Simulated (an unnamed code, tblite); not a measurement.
Removing and adding an electron: Ru₃C₉Se₂O₉ (relaxed from a model of Ru3(CO)9Se2, whose bonding it doesn't keep). Total charge 0; singlet. Geometry: PBE-D4/def2-SVP. The unnamed code, gas phase; energy differences of separate SCF runs; the oxidised species was run as a doublet alone; the reduced species was run as a doublet alone.

Cartesian coordinates in Å:
```
Ru -1.179 0.033 -0.718
C -2.873 0.276 0.085
O -3.909 0.410 0.588
C -1.752 -1.389 -1.823
O -2.101 -2.272 -2.488
C -1.331 1.415 -2.009
O -1.555 2.206 -2.831
Ru -0.007 -1.562 1.338
C 1.479 -1.853 2.457
O 2.405 -2.013 3.136
C -0.239 -3.361 0.758
O -0.378 -4.453 0.398
C -1.358 -1.718 2.671
O -2.182 -1.805 3.480
Ru 1.278 1.513 -0.551
C 0.851 3.370 -0.387
O 0.597 4.493 -0.272
C 1.982 1.712 -2.318
O 2.419 1.821 -3.383
C 2.918 1.591 0.341
O 3.927 1.618 0.909
Se 1.174 -0.999 -0.835
Se -0.165 0.966 1.454
```

In the def2 sets Ru takes a core potential; there is no spin–orbit coupling. The xTB rows come from tblite. Single mean-field runs in def2-TZVP are fitted with def2-universal-jkfit.

```tsv
level	−HOMO (eV)	vertical IE (eV)	−LUMO (eV)	vertical EA (eV)	HOMO–LUMO gap (eV)	IE − EA (eV)
GFN1-xTB	12.25	14.23	10.20	8.22	2.04	6.01
GFN2-xTB	11.14	13.05	9.50	7.67	1.64	5.38
PBE0-D4/def2-TZVP	7.06	8.24	3.29	2.16	3.77	6.09
```

Question: Estimate the rows for PBE-D4/def2-TZVP, r2SCANh-D4/def2-TZVP.

Answer: 
| level | −HOMO (eV) | vertical IE (eV) | −LUMO (eV) | vertical EA (eV) | HOMO–LUMO gap (eV) | IE − EA (eV) |
| --- | --- | --- | --- | --- | --- | --- |
| PBE-D4/def2-TZVP | 6.30 | 8.23 | 3.98 | 2.15 | 2.32 | 6.08 |
| r2SCANh-D4/def2-TZVP | 6.75 | 8.29 | 3.73 | 2.21 | 3.02 | 6.08 |

Relaxing the oxidised species (PBE-D4/def2-SVP) changes its energy by -0.47 eV at PBE-D4/def2-TZVP, so the adiabatic ionisation energy to this nearest minimum is 7.76 eV. At PBE0-D4/def2-TZVP it is 7.66 eV.   Raw xTB energy differences between charge states are shifted by several eV; the methods need an empirical correction for them. Sets without diffuse functions give affinities that are too small.

Wall times with 23 atoms in the input: PBE-D4/def2-TZVP single point in the unnamed code (4 runs), 4.2 to 12 s each on one NVIDIA H100 GPU, with 2 threads; r2SCANh-D4/def2-TZVP single point in the unnamed code (3 runs), 8.6 to 14 s each on one NVIDIA H100 GPU, with 2 threads; PBE0-D4/def2-TZVP single point in the unnamed code (3 runs), 6.5 to 15 s each on one NVIDIA H100 GPU, with 2 threads. They ran on 2 threads of AMD EPYC 7R13, plus one NVIDIA H100 GPU. The hosts and some GPUs were shared with other jobs. The unnamed code was a development build.
